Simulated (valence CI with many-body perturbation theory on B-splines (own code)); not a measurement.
**Level structure of Sg101+**

Level of theory: configuration interaction combined with many-body perturbation theory (CI+MBPT): three valence electrons over a frozen Dirac-Fock core [He], radial functions for each j: 11 s, 11 p, 9 d, 7 f, 5 g, 2 h, 1 i, with the one-electron correlation potential Σ1, the two-electron term Σ2, the three-electron term Σ3, Breit, model QED; selected CI, second order for the rest (own B-spline code, finite nucleus).

The last digits are not significant, and no measured levels were compared; by estimate large intervals hold to a few tenths of a per cent, small ones and those within an open d or f shell to about a per cent.

Levels 46 to 90 of 94, with energies above the lowest level, (2s^2 2p1/2) J=1/2. "Leading %" is the weight of the configuration and term that name the level; weights of strongly mixed levels are sums over their largest components and can fall short. In the jj column 3d3/2^4 stands for four electrons in 3d with j = 3/2. Lifetimes count E1, E2, E3, M1 and M2 decay at the calculated energies, and are blank where another channel may lead or the interval is too uncertain; long ones can be off by a factor of two.

| No. | Configuration | Term | J | E (× 10³ cm⁻¹) | Leading % | Second component | g | Lifetime | Leading jj |
| --- | --- | --- | --- | --- | --- | --- | --- | --- | --- |
| 46 | 2s²4s | ²S | 1/2 | 284480 | 98 |  | 1.974 | 688 as | 2s^2 4s (98 %) |
| 47 | 2s²4p | ²P° | 1/2 | 284920 | 85 | 12 % 2s2p3s ²P° | 0.662 | 700 as | 2s^2 4p1/2 (85 %) |
| 48 | 2s2p3p | ²D | 5/2 | 285120 | 44 | 38 % 2s2p3p ⁴D | 1.253 | 357 as | 2s 2p3/2 3p1/2 (100 %) |
| 49 | 2s2p3p | ⁴P | 3/2 | 285170 | 45 | 28 % 2s2p3p ⁴S | 1.572 | 890 as | 2s 2p3/2 3p1/2 (100 %) |
| 50 | 2s2p3s | ²P° | 1/2 | 285180 | 77 | 14 % 2s²4p ²P° | 0.784 | 432 as | 2s 2p3/2 3s (86 %) |
| 51 | 2s2p3s | ²P° | 3/2 | 285290 | 83 | 17 % 2s2p3s ⁴P° | 1.340 | 577 as | 2s 2p3/2 3s (100 %) |
| 52 | 2s2p3p | ²P | 1/2 | 286360 | 45 | 22 % 2s2p3p ²S | 1.252 | 308 as | 2s 2p3/2 3p1/2 (98 %) |
| 53 | 2s2p3p | ²D | 3/2 | 286360 | 60 | 19 % 2s2p3p ²P | 0.934 | 422 as | 2s 2p3/2 3p1/2 (99 %) |
| 54 | 2s2p4s | ⁴P° | 1/2 | 287040 | 80 | 18 % 2s2p4s ²P° | 2.240 | 749 as | 2s 2p1/2 4s (100 %) |
| 55 | 2s2p4s | ⁴P° | 3/2 | 287340 | 56 | 43 % 2s2p4s ²P° | 1.469 | 715 as | 2s 2p1/2 4s (100 %) |
| 56 | 2s2p4p | ⁴D | 1/2 | 287430 | 67 | 21 % 2s2p4p ²P | 0.341 | 745 as | 2s 2p1/2 4p1/2 (99 %) |
| 57 | 2s2p4s | ²P° | 1/2 | 287470 | 91 | 9 % 2s2p4s ⁴P° | 0.698 | 856 as | 2s 2p1/2 4s (100 %) |
| 58 | 2s2p4p | ⁴D | 3/2 | 287720 | 36 | 36 % 2s2p4p ²D | 1.020 | 496 as | 2s 2p1/2 4p1/2 (96 %) |
| 59 | 2p²3s | ⁴P | 3/2 | 287890 | 88 | 8 % 2p²3s ²P | 1.612 | 689 as | 2p1/2 2p3/2 3s (100 %) |
| 60 | 2s2p4p | ⁴P | 1/2 | 287920 | 33 | 18 % 2s2p4p ²P | 1.590 | 601 as | 2s 2p1/2 4p1/2 (83 %) |
| 61 | 2p²3s | ²D | 5/2 | 287980 | 66 | 34 % 2p²3s ⁴P | 1.254 | 633 as | 2p1/2 2p3/2 3s (100 %) |
| 62 | 2p²3s | ²P | 1/2 | 288060 | 54 | 27 % 2p²3s ⁴P | 1.378 | 464 as | 2p1/2 2p3/2 3s (81 %) |
| 63 | 2p²3s | ²D | 3/2 | 288120 | 61 | 34 % 2p²3s ²P | 0.903 | 420 as | 2p1/2 2p3/2 3s (96 %) |
| 64 | 2p²3p | ⁴P° | 1/2 | 288700 | 50 | 28 % 2p²3p ⁴D° | 1.704 | 215 as | 2p1/2 2p3/2 3p1/2 (100 %) |
| 65 | 2p²3p | ⁴D° | 3/2 | 288720 | 52 | 24 % 2p²3p ²D° | 1.078 | 213 as | 2p1/2 2p3/2 3p1/2 (100 %) |
| 66 | 2p²3p | ²F° | 5/2 | 288760 | 51 | 30 % 2p²3p ²D° | 0.987 | 209 as | 2p1/2 2p3/2 3p1/2 (100 %) |
| 67 | 2p²3p | ²P° | 3/2 | 289660 | 44 | 22 % 2p²3p ²D° | 1.255 | 212 as | 2p1/2 2p3/2 3p1/2 (99 %) |
| 68 | 2p²4s | ⁴P | 1/2 | 291570 | 44 | 32 % 2p²4s ²S | 1.975 | 875 as | 2p1/2^2 4s (98 %) |
| 69 | 2p²4p | ²P° | 1/2 | 291930 | 48 | 37 % 2p²4p ⁴D° | 0.638 | 415 as | 2p1/2^2 4p1/2 (98 %) |
| 70 | 2s²4p | ²P° | 3/2 | 293290 | 98 |  | 1.315 | 4.34 fs | 2s^2 4p3/2 (98 %) |
| 71 | 2s²4d | ²D | 3/2 | 293550 | 98 |  | 0.780 | 262 as | 2s^2 4d3/2 (98 %) |
| 72 | 2s²4d | ²D | 5/2 | 295430 | 98 |  | 1.183 | 325 as | 2s^2 4d5/2 (98 %) |
| 73 | 2s²4f | ²F° | 5/2 | 295550 | 98 |  | 0.839 | 609 as | 2s^2 4f5/2 (98 %) |
| 74 | 2s2p4p | ⁴P | 3/2 | 295830 | 31 | 26 % 2s2p4p ⁴D | 1.366 | 1.95 fs | 2s 2p1/2 4p3/2 (100 %) |
| 75 | 2s2p4d | ⁴F° | 3/2 | 296050 | 57 | 16 % 2s2p4d ²D° | 0.687 | 519 as | 2s 2p1/2 4d3/2 (100 %) |
| 76 | 2s2p4p | ²D | 5/2 | 296150 | 44 | 39 % 2s2p4p ⁴D | 1.276 | 4.25 fs | 2s 2p1/2 4p3/2 (100 %) |
| 77 | 2s2p4p | ²D | 3/2 | 296170 | 40 | 27 % 2s2p4p ²P | 1.237 | 1.15 fs | 2s 2p1/2 4p3/2 (100 %) |
| 78 | 2s2p4p | ²P | 1/2 | 296180 | 45 | 22 % 2s2p4p ²S | 1.378 | 839 as | 2s 2p1/2 4p3/2 (100 %) |
| 79 | 2s2p4d | ²F° | 5/2 | 296360 | 39 | 35 % 2s2p4d ⁴F° | 0.958 | 997 as | 2s 2p1/2 4d3/2 (100 %) |
| 80 | 2s²4f | ²F° | 7/2 | 296420 | 98 |  | 1.126 | 649 as | 2s^2 4f7/2 (98 %) |
| 81 | 2s2p4d | ²D° | 3/2 | 296420 | 28 | 22 % 2s2p4d ²P° | 0.994 | 259 as | 2s 2p1/2 4d3/2 (100 %) |
| 82 | 2s2p4d | ⁴D° | 1/2 | 296440 | 51 | 43 % 2s2p4d ²P° | 0.488 | 214 as | 2s 2p1/2 4d3/2 (100 %) |
| 83 | 2s2p4d | ⁴D° | 5/2 | 297960 | 28 | 25 % 2s2p4d ⁴P° | 1.231 | 330 as | 2s 2p1/2 4d5/2 (100 %) |
| 84 | 2s2p4f | ⁴G | 5/2 | 298040 | 42 | 19 % 2s2p4f ⁴F | 0.843 | 612 as | 2s 2p1/2 4f5/2 (100 %) |
| 85 | 2s2p4d | ²F° | 7/2 | 298260 | 44 | 34 % 2s2p4d ⁴F° | 1.192 | 339 as | 2s 2p1/2 4d5/2 (100 %) |
| 86 | 2s2p4d | ²F° | 5/2 | 298300 | 36 | 30 % 2s2p4d ²D° | 1.135 | 329 as | 2s 2p1/2 4d5/2 (100 %) |
| 87 | 2s2p4d | ²P° | 3/2 | 298320 | 40 | 29 % 2s2p4d ²D° | 1.164 | 324 as | 2s 2p1/2 4d5/2 (100 %) |
| 88 | 2s2p4f | ²G | 7/2 | 298360 | 42 | 31 % 2s2p4f ⁴G | 0.947 | 625 as | 2s 2p1/2 4f5/2 (100 %) |
| 89 | 2s2p4f | ⁴G | 5/2 | 298380 | 32 | 31 % 2s2p4f ²F | 0.878 | 607 as | 2s 2p1/2 4f5/2 (100 %) |
| 90 | 2s2p4f | ⁴F | 3/2 | 298390 | 45 | 44 % 2s2p4f ²D | 0.687 | 596 as | 2s 2p1/2 4f5/2 (100 %) |

Time and hardware: the run behind this needed 2.3 min (wall time) on one thread of Intel Xeon Platinum 8375C (Ice Lake). The host was shared, so the time is rough.
